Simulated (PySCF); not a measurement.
Spectrum to structure. The calculation used PySCF 2.14.0, density-fitted response routines, TDDFT PBE0/def2-SVPD, vertical, gas phase, core orbitals frozen in the response. Geometries: GFN2-xTB, one conformer each.

```json
{"state": "S1", "E (eV)": "4.82", "f": "0.0000"}
{"state": "S2", "E (eV)": "5.75", "f": "0.147"}
{"state": "S3", "E (eV)": "5.92", "f": "0.0001"}
{"state": "S4", "E (eV)": "6.09", "f": "0.020"}
{"state": "S5", "E (eV)": "6.37", "f": "0.0005"}
{"state": "S6", "E (eV)": "6.72", "f": "0.0021"}
```

Question: Which structure fits? All have the formula C5H4F3NO.
A. `C(#N)CC(OC(F)(F)F)=C`
B. `CNC(=O)C#CC(F)(F)F`
C. `NC(=O)/C=C/C(F)=C(F)F`

Answer: B. Its S1 lies at 4.82 eV; the nearest of the others has S1 at 4.22 eV. S1 is HOMO-1→LUMO (98%). Löwdin shares by element: HOMO nitrogen 45%, oxygen 26%, carbon 17% or more; LUMO carbon 60% or more, oxygen 15% (atoms not listed hold the other 25%). At the same level the other candidates give, for their lowest levels:
- `C=C(CC#N)OC(F)(F)F`: 6.87 eV (f 0.150); 7.42 eV (f 0.039); 7.60 eV (f 0.027); 7.71 eV (f 0.022); 7.85 eV (f 0.018); T1 4.31 eV; HOMO -8.38, LUMO -0.88 eV
- `NC(=O)/C=C/C(F)=C(F)F`: 4.22 eV (f 0.000); 5.04 eV (f 0.629); 5.33 eV (f 0.118); 6.33 eV (f 0.001); 6.70 eV (f 0.084); T1 2.82 eV; HOMO -7.29, LUMO -2.04 eV

Shape of the structure used: `[CH3:1][NH:2][C:3](=[O:4])[C:5]#[C:6][C:7]([F:8])([F:9])[F:10]`: C1–N2–C3–O4 0°.
Triplets come from the Tamm–Dancoff approximation.

Timing: 3 timed runs behind this (TDDFT PBE0/def2-SVPD; inputs of 14 atoms) took 40 s to 1.7 min of wall time each, on one thread of various Arm Neoverse and Intel Xeon processors. The hosts were shared, so the times are rough.
